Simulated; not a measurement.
Saddle point of C$_{2}$H$_{8}$SeZn, singlet (C₂H₆Zn ([CH3][Zn][CH3]) + H₂Se → CH₄SeZn ([CH3][Zn][SeH]) + CH₄; bonds formed: Zn1–Se5, C2–H4; bonds broken: Zn1–C2, H4–Se5), PBE0-D4/def2-TZVP structure:

| atom | x (Å) | y (Å) | z (Å) |
| --- | --- | --- | --- |
| Zn1 | -0.0567 | -0.3371 | -0.0035 |
| C2 | -0.1816 | 1.5249 | 0.9504 |
| C3 | -1.0098 | -1.9420 | -0.5474 |
| H4 | 1.1708 | 1.0024 | 0.3136 |
| Se5 | 2.5288 | 0.2305 | -0.4387 |
| H6 | -0.9971 | 1.9749 | 0.3755 |
| H7 | 0.5368 | 2.3251 | 1.1469 |
| H8 | -0.5613 | 1.2035 | 1.9253 |
| H9 | -1.0951 | -1.9692 | -1.6365 |
| H10 | -0.4524 | -2.8270 | -0.2329 |
| H11 | -2.0131 | -1.9882 | -0.1204 |
| H12 | 2.1308 | 0.8021 | -1.7324 |

Energies are electronic, without zero-point energy. Barriers and step energies count from the start structure reached by relaxing down the imaginary mode; all methods use the PBE0-D4 structures, on which another method's saddle can fall below an end. Program: an electronic-structure code. Basis: def2-TZVPP, with def2-QZVPP for the basis limit. Cores are frozen in the correlated methods. The 3s and 3p shells of Cu and Zn are frozen; filled d shells are correlated. The def2 sets are not built for correlating such inner shells, so the correlated values are less sure here. B3LYP uses VWN-RPA correlation. Extrapolation: Hartree–Fock as exp(−7.88 √X), correlation as X^−2.97.

| method | barrier (kcal/mol) | step energy (kcal/mol) |
| --- | --- | --- |
| SPW92 | 8.87 | -27.13 |
| PBE-D4 | ? | -29.91 |
| BLYP-D4 | 18.20 | -30.35 |
| r2SCAN-D4 | 14.87 | -31.27 |
| B97M-V | 19.68 | -31.07 |
| PBE0-D4 | 16.15 | -31.50 |
| B3LYP-D4 | ? | -31.60 |
| r2SCAN0-D4 | 16.56 | -32.47 |
| BHLYP-D4 | 22.47 | -33.51 |
| CAM-B3LYP-D4 | ? | -31.10 |
| wB97X-V | 21.59 | -31.02 |
| wB97M-V | 21.07 | -30.69 |
| B2PLYP | 20.46 | -31.99 |
| PBE-QIDH | 18.27 | -32.01 |
| RPA on PBE | 22.40 | -28.44 |
| HF | 30.20 | -38.37 |
| MP2 | 19.83 | -30.38 |
| CCSD | 23.30 | -31.01 |
| CCSD(T) | 21.17 | -30.21 |

Q: Fill in the withheld barriers. (An estimate is asked for; the value comes from the calculation.)

A: The calculation gives: CAM-B3LYP-D4 21.49; B3LYP-D4 19.65; PBE-D4 13.99 kcal/mol. Each is the energy of the saddle less that of the start structure, by the same method.

For comparison, the barrier by CCSD(T) at an estimated basis limit (MP2 extrapolated from triple and quadruple zeta, plus CCSD(T) − MP2 in triple zeta) is 19.60 kcal/mol.

No T1 diagnostic of these runs exceeds 0.012. The end structure is not quite a true minimum (one mode of 29i cm⁻¹).

Exchanges of this kind with a chalcogen hydride build sulfide and selenide films.

Labels in which every atom is bracketed show which atoms are joined, not bond orders.

For scale, one of the runs: CCSD(T)/def2-TZVPP, 286 basis functions, launched by `dft run in.yaml --threads 4 --pin off --events-out ev --progress --plain --max-ram 41984MiB --backend cuda --devices 0, --max-vram 37GiB`. Time: 7 s of wall clock on 4 CPU threads of an AMD EPYC 7R13 and a share of one NVIDIA H100; the host was shared. Peak host memory: 0.84 GiB.
